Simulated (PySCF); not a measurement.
PySCF input file for C3H6O2Si, SMILES C=C1OC([SiH3])O1, M06-2X/def2-TZVP. Geometry: PBE0-D3(BJ)/def2-SVP. This is a generated structure with no PubChem entry under its InChIKey; it may be hypothetical.

```python
import numpy as np
from pyscf import gto, scf, dft, lo
from pyscf.data import radii
from pyscf.prop.polarizability import rks as pol

mol = gto.M(
    atom='''
    C     2.58280944    0.53541251   -0.00000001
    C     1.36296589    0.01255192    0.00000000
    O     0.52430609   -0.34287026    1.01517099
    C    -0.40974445   -0.71733005    0.00000001
    Si   -2.00047949    0.35575327   -0.00000000
    O     0.52430609   -0.34287027   -1.01517098
    H     3.07712430    0.74570698   -0.94649473
    H     3.07712429    0.74570700    0.94649472
    H    -0.58894009   -1.80930196    0.00000002
    H    -2.79024924    0.02744142    1.22183504
    H    -2.79024925    0.02744140   -1.22183505
    H    -1.58317984    1.78457728   -0.00000001
    ''',
    basis='def2-TZVP',
    charge=0,
    spin=0,
    symmetry=True,
    max_memory=1600,
    verbose=4,
)
mf = dft.RKS(mol, xc='m06-2x').density_fit(auxbasis='def2-universal-jkfit')
mf.grids.level = 4
mf.conv_tol = 1e-10
mf.max_cycle = 100
mf.kernel()
mf.analyze()

# [left out here: the lines that compute and print the populations, bond orders and multipoles]
```

It prints:

```
PySCF version 2.14.0

[INPUT] verbose = 4
[INPUT] num. atoms = 12
[INPUT] num. electrons = 54
[INPUT] charge = 0
[INPUT] spin (= nelec alpha-beta = 2S) = 0
[INPUT] symmetry True subgroup None
[INPUT] Mole.unit = angstrom
[INPUT] Symbol           X                Y                Z      unit          X                Y                Z       unit  Magmom
[INPUT]  1 C      2.582809440000   0.535412510000  -0.000000010000 AA    4.880802473541   1.011783007566  -0.000000018897 Bohr   0.0
[INPUT]  2 C      1.362965890000   0.012551920000   0.000000000000 AA    2.575632249224   0.023719691137   0.000000000000 Bohr   0.0
[INPUT]  3 O      0.524306090000  -0.342870260000   1.015170990000 AA    0.990794915542  -0.647930887658   1.918395140704 Bohr   0.0
[INPUT]  4 C     -0.409744450000  -0.717330050000   0.000000010000 AA   -0.774304791561  -1.355557335421   0.000000018897 Bohr   0.0
[INPUT]  5 Si    -2.000479490000   0.355753270000   0.000000000000 AA   -3.780358353910   0.672276248218   0.000000000000 Bohr   0.0
[INPUT]  6 O      0.524306090000  -0.342870270000  -1.015170980000 AA    0.990794915542  -0.647930906556  -1.918395121806 Bohr   0.0
[INPUT]  7 H      3.077124300000   0.745706980000  -0.946494730000 AA    5.814922178244   1.409181961377  -1.788615818044 Bohr   0.0
[INPUT]  8 H      3.077124290000   0.745707000000   0.946494720000 AA    5.814922159347   1.409181999171   1.788615799147 Bohr   0.0
[INPUT]  9 H     -0.588940090000  -1.809301960000   0.000000020000 AA   -1.112935473877  -3.419085181039   0.000000037795 Bohr   0.0
[INPUT] 10 H     -2.790249240000   0.027441420000   1.221835040000 AA   -5.272806882876   0.051856768269   2.308933594997 Bohr   0.0
[INPUT] 11 H     -2.790249250000   0.027441400000  -1.221835050000 AA   -5.272806901773   0.051856730475  -2.308933613894 Bohr   0.0
[INPUT] 12 H     -1.583179840000   1.784577280000  -0.000000010000 AA   -2.991776303533   3.372362307321  -0.000000018897 Bohr   0.0

nuclear repulsion = 291.296157785852
[...]
MO #217 (A" #84), energy= 6.81720545334301 occ= 0
MO #218 (A' #134), energy= 6.83896620087559 occ= 0
MO #219 (A" #85), energy= 6.96832826271052 occ= 0
MO #220 (A' #135), energy= 7.1415318330552 occ= 0
MO #221 (A" #86), energy= 7.15898646603695 occ= 0
MO #222 (A' #136), energy= 7.29264223571699 occ= 0
MO #223 (A' #137), energy= 11.1190818550027 occ= 0
MO #224 (A' #138), energy= 22.3959753653986 occ= 0
MO #225 (A' #139), energy= 22.516919601876 occ= 0
MO #226 (A' #140), energy= 23.3335612155218 occ= 0
MO #227 (A" #87), energy= 44.1790253762417 occ= 0
MO #228 (A' #141), energy= 44.304940818989 occ= 0
 ** Mulliken pop on meta-lowdin orthogonal AOs  **
 ** Mulliken pop  **
pop of  0 C 1s            1.99995
pop of  0 C 2s            0.99728
pop of  0 C 3s            0.00401
pop of  0 C 4s            0.00096
pop of  0 C 5s            0.00010
pop of  0 C 2px           1.06633
pop of  0 C 2py           1.19255
pop of  0 C 2pz           1.13148
pop of  0 C 3px           0.00734
pop of  0 C 3py           0.00935
pop of  0 C 3pz           0.00449
pop of  0 C 4px           0.00125
pop of  0 C 4py           0.00051
pop of  0 C 4pz           0.00050
pop of  0 C 3dxy          0.00201
pop of  0 C 3dyz          0.00018
pop of  0 C 3dz^2         0.00218
pop of  0 C 3dxz          0.00064
pop of  0 C 3dx2-y2       0.00193
pop of  0 C 4dxy          0.00011
pop of  0 C 4dyz          0.00013
pop of  0 C 4dz^2         0.00003
pop of  0 C 4dxz          0.00054
pop of  0 C 4dx2-y2       0.00012
pop of  0 C 4f-3          0.00055
pop of  0 C 4f-2          0.00035
pop of  0 C 4f-1          0.00020
pop of  0 C 4f+0          0.00007
pop of  0 C 4f+1          0.00079
pop of  0 C 4f+2          0.00033
pop of  0 C 4f+3          0.00041
pop of  1 C 1s            1.99995
pop of  1 C 2s            0.88862
pop of  1 C 3s            0.00730
pop of  1 C 4s            0.00053
pop of  1 C 5s            0.00023
pop of  1 C 2px           0.95558
pop of  1 C 2py           0.99128
pop of  1 C 2pz           0.69373
pop of  1 C 3px           0.00436
pop of  1 C 3py           0.00309
pop of  1 C 3pz           0.01255
pop of  1 C 4px           0.00058
pop of  1 C 4py           0.00063
pop of  1 C 4pz           0.00033
pop of  1 C 3dxy          0.00502
pop of  1 C 3dyz          0.00349
pop of  1 C 3dz^2         0.00191
pop of  1 C 3dxz          0.00207
pop of  1 C 3dx2-y2       0.00514
pop of  1 C 4dxy          0.00012
pop of  1 C 4dyz          0.00014
pop of  1 C 4dz^2         0.00058
pop of  1 C 4dxz          0.00075
pop of  1 C 4dx2-y2       0.00012
pop of  1 C 4f-3          0.00206
pop of  1 C 4f-2          0.00047
pop of  1 C 4f-1          0.00015
pop of  1 C 4f+0          0.00011
pop of  1 C 4f+1          0.00056
pop of  1 C 4f+2          0.00045
pop of  1 C 4f+3          0.00121
pop of  2 O 1s            1.99998
pop of  2 O 2s            1.64681
pop of  2 O 3s            0.00445
pop of  2 O 4s            0.00061
pop of  2 O 5s            0.00003
pop of  2 O 2px           1.34941
pop of  2 O 2py           1.75553
pop of  2 O 2pz           1.58901
pop of  2 O 3px           0.00549
pop of  2 O 3py           0.00527
pop of  2 O 3pz           0.00184
pop of  2 O 4px           0.00018
pop of  2 O 4py           0.00061
pop of  2 O 4pz           0.00050
pop of  2 O 3dxy          0.00053
pop of  2 O 3dyz          0.00351
pop of  2 O 3dz^2         0.00497
pop of  2 O 3dxz          0.00436
pop of  2 O 3dx2-y2       0.00061
pop of  2 O 4dxy          0.00008
pop of  2 O 4dyz          0.00017
pop of  2 O 4dz^2         0.00041
pop of  2 O 4dxz          0.00010
pop of  2 O 4dx2-y2       0.00007
pop of  2 O 4f-3          0.00011
pop of  2 O 4f-2          0.00016
pop of  2 O 4f-1          0.00009
pop of  2 O 4f+0          0.00008
pop of  2 O 4f+1          0.00004
pop of  2 O 4f+2          0.00016
pop of  2 O 4f+3          0.00011
pop of  3 C 1s            1.99995
pop of  3 C 2s            1.04387
pop of  3 C 3s            0.00355
pop of  3 C 4s            0.00195
pop of  3 C 5s            0.00022
pop of  3 C 2px           0.98857
pop of  3 C 2py           1.14180
pop of  3 C 2pz           0.67619
pop of  3 C 3px           0.00396
pop of  3 C 3py           0.00332
pop of  3 C 3pz           0.00752
pop of  3 C 4px           0.00132
pop of  3 C 4py           0.00115
pop of  3 C 4pz           0.00028
pop of  3 C 3dxy          0.00491
pop of  3 C 3dyz          0.00426
pop of  3 C 3dz^2         0.00310
pop of  3 C 3dxz          0.00226
pop of  3 C 3dx2-y2       0.00330
pop of  3 C 4dxy          0.00025
pop of  3 C 4dyz          0.00010
pop of  3 C 4dz^2         0.00050
pop of  3 C 4dxz          0.00040
pop of  3 C 4dx2-y2       0.00034
pop of  3 C 4f-3          0.00104
pop of  3 C 4f-2          0.00013
pop of  3 C 4f-1          0.00020
pop of  3 C 4f+0          0.00011
pop of  3 C 4f+1          0.00047
pop of  3 C 4f+2          0.00020
pop of  3 C 4f+3          0.00055
pop of  4 Si 1s           1.99999
pop of  4 Si 2s           1.99968
pop of  4 Si 3s           1.07171
pop of  4 Si 4s           0.00408
pop of  4 Si 5s           0.00022
pop of  4 Si 2px          1.99993
pop of  4 Si 2py          1.99993
pop of  4 Si 2pz          1.99994
pop of  4 Si 3px          0.72213
pop of  4 Si 3py          0.79403
pop of  4 Si 3pz          0.83899
pop of  4 Si 4px          0.01060
pop of  4 Si 4py          0.01012
pop of  4 Si 4pz          0.01116
pop of  4 Si 5px          0.00072
pop of  4 Si 5py          0.00040
pop of  4 Si 5pz          0.00030
pop of  4 Si 6px          0.00003
pop of  4 Si 6py          0.00002
pop of  4 Si 6pz          0.00002
pop of  4 Si 3dxy         0.00670
pop of  4 Si 3dyz         0.00283
pop of  4 Si 3dz^2        0.00787
pop of  4 Si 3dxz         0.00778
pop of  4 Si 3dx2-y2      0.00414
pop of  4 Si 4dxy         0.00110
pop of  4 Si 4dyz         0.00029
pop of  4 Si 4dz^2        0.00132
pop of  4 Si 4dxz         0.00251
pop of  4 Si 4dx2-y2      0.00212
pop of  4 Si 4f-3         0.00051
pop of  4 Si 4f-2         0.00013
pop of  4 Si 4f-1         0.00025
pop of  4 Si 4f+0         0.00011
pop of  4 Si 4f+1         0.00106
pop of  4 Si 4f+2         0.00022
pop of  4 Si 4f+3         0.00038
pop of  5 O 1s            1.99998
pop of  5 O 2s            1.64681
pop of  5 O 3s            0.00445
pop of  5 O 4s            0.00061
pop of  5 O 5s            0.00003
pop of  5 O 2px           1.34941
pop of  5 O 2py           1.75553
pop of  5 O 2pz           1.58901
pop of  5 O 3px           0.00549
pop of  5 O 3py           0.00527
pop of  5 O 3pz           0.00184
pop of  5 O 4px           0.00018
pop of  5 O 4py           0.00061
pop of  5 O 4pz           0.00050
pop of  5 O 3dxy          0.00053
pop of  5 O 3dyz          0.00351
pop of  5 O 3dz^2         0.00497
pop of  5 O 3dxz          0.00436
pop of  5 O 3dx2-y2       0.00061
pop of  5 O 4dxy          0.00008
pop of  5 O 4dyz          0.00017
pop of  5 O 4dz^2         0.00041
pop of  5 O 4dxz          0.00010
pop of  5 O 4dx2-y2       0.00007
pop of  5 O 4f-3          0.00011
pop of  5 O 4f-2          0.00016
pop of  5 O 4f-1          0.00009
pop of  5 O 4f+0          0.00008
pop of  5 O 4f+1          0.00004
pop of  5 O 4f+2          0.00016
pop of  5 O 4f+3          0.00011
pop of  6 H 1s            0.84856
pop of  6 H 2s            0.00525
pop of  6 H 3s            0.00263
pop of  6 H 2px           0.00027
pop of  6 H 2py           0.00027
pop of  6 H 2pz           0.00053
pop of  7 H 1s            0.84856
pop of  7 H 2s            0.00525
pop of  7 H 3s            0.00263
pop of  7 H 2px           0.00027
pop of  7 H 2py           0.00027
pop of  7 H 2pz           0.00053
pop of  8 H 1s            0.87331
pop of  8 H 2s            0.00580
pop of  8 H 3s            0.00310
pop of  8 H 2px           0.00011
pop of  8 H 2py           0.00110
pop of  8 H 2pz           0.00026
pop of  9 H 1s            1.07475
pop of  9 H 2s            0.00351
pop of  9 H 3s            0.00056
pop of  9 H 2px           0.00122
pop of  9 H 2py           0.00024
pop of  9 H 2pz           0.00297
pop of  10 H 1s           1.07475
pop of  10 H 2s           0.00351
pop of  10 H 3s           0.00056
pop of  10 H 2px          0.00122
pop of  10 H 2py          0.00024
pop of  10 H 2pz          0.00297
pop of  11 H 1s           1.06666
pop of  11 H 2s           0.00378
pop of  11 H 3s           0.00046
pop of  11 H 2px          0.00043
pop of  11 H 2py          0.00393
pop of  11 H 2pz          0.00007
 [note: PySCF takes these on meta-Lowdin orbitals]
 ** Mulliken atomic charges  **
charge of    0C =     -0.42667
charge of    1C =      0.41691
charge of    2O =     -0.37530
charge of    3C =      0.10423
charge of    4Si =      0.49668
charge of    5O =     -0.37530
charge of    6H =      0.14249
charge of    7H =      0.14249
charge of    8H =      0.11631
charge of    9H =     -0.08326
charge of   10H =     -0.08326
charge of   11H =     -0.07533
Dipole moment(X, Y, Z, Debye): -1.68569, -0.41207, -0.00000
Mulliken charges [-0.471   0.3883 -0.3115  0.0654  0.2154 -0.3115  0.1537  0.1537  0.1377
 -0.0092 -0.0092 -0.0019] spin [0. 0. 0. 0. 0. 0. 0. 0. 0. 0. 0. 0.]
lowdin charges [-0.267  -0.4128  0.2341 -0.4396  0.3233  0.2341  0.1381  0.1381  0.1299
 -0.028  -0.028  -0.0223] spin [0. 0. 0. 0. 0. 0. 0. 0. 0. 0. 0. 0.]
meta_lowdin charges [-0.4267  0.4169 -0.3753  0.1042  0.4967 -0.3753  0.1425  0.1425  0.1163
 -0.0833 -0.0833 -0.0753] spin [0. 0. 0. 0. 0. 0. 0. 0. 0. 0. 0. 0.]
IAO charges [-0.4822  0.4266 -0.3872  0.0372  0.6419 -0.3872  0.1717  0.1717  0.1473
 -0.1166 -0.1166 -0.1065] spin [0. 0. 0. 0. 0. 0. 0. 0. 0. 0. 0. 0.]
bond order C1-C2: Mayer 1.779, Wiberg (Lowdin) 2.104
bond order C1-O3: Mayer 0.032, Wiberg (Lowdin) 0.168
bond order C2-O3: Mayer 1.061, Wiberg (Lowdin) 1.520
bond order C2-C4: Mayer 0.065, Wiberg (Lowdin) 0.439
bond order O3-C4: Mayer 0.932, Wiberg (Lowdin) 1.361
bond order O3-Si5: Mayer 0.022, Wiberg (Lowdin) 0.105
bond order C4-Si5: Mayer 0.946, Wiberg (Lowdin) 1.085
bond order C1-O6: Mayer 0.032, Wiberg (Lowdin) 0.168
bond order C2-O6: Mayer 1.061, Wiberg (Lowdin) 1.520
bond order O3-O6: Mayer 0.003, Wiberg (Lowdin) 0.153
bond order C4-O6: Mayer 0.932, Wiberg (Lowdin) 1.361
bond order Si5-O6: Mayer 0.022, Wiberg (Lowdin) 0.105
bond order C1-H7: Mayer 0.959, Wiberg (Lowdin) 0.877
bond order C2-H7: Mayer 0.000, Wiberg (Lowdin) 0.134
bond order C1-H8: Mayer 0.959, Wiberg (Lowdin) 0.877
bond order C2-H8: Mayer 0.000, Wiberg (Lowdin) 0.134
bond order C4-H9: Mayer 0.923, Wiberg (Lowdin) 0.875
bond order Si5-H10: Mayer 0.960, Wiberg (Lowdin) 0.954
bond order Si5-H11: Mayer 0.960, Wiberg (Lowdin) 0.954
bond order Si5-H12: Mayer 0.947, Wiberg (Lowdin) 0.952
dipole / D [-1.6857 -0.4121 -0.    ] traceless quadrupole (Buckingham) / D A [[ 3.5065  2.312   0.    ]
 [ 2.312   0.743  -0.    ]
 [ 0.     -0.     -4.2495]]
ESP charges [-0.9453  0.6358 -0.3661  0.2373  0.1525 -0.3661  0.3094  0.3094  0.0993
 -0.0289 -0.0289 -0.0085]
Isotropic polarizability 68.8022526528
Polarizability anisotropy 36.9256770729
```

Self-consistency was reached. The polarizabilities are in bohr³. The printed anisotropy is formed from the diagonal elements alone (93.38, 57.69, 55.33) and leaves out the xy element (8.40), so it holds only for these axes and is lower than the rotationally invariant anisotropy.

Cost: around 7 core-minutes (rough).
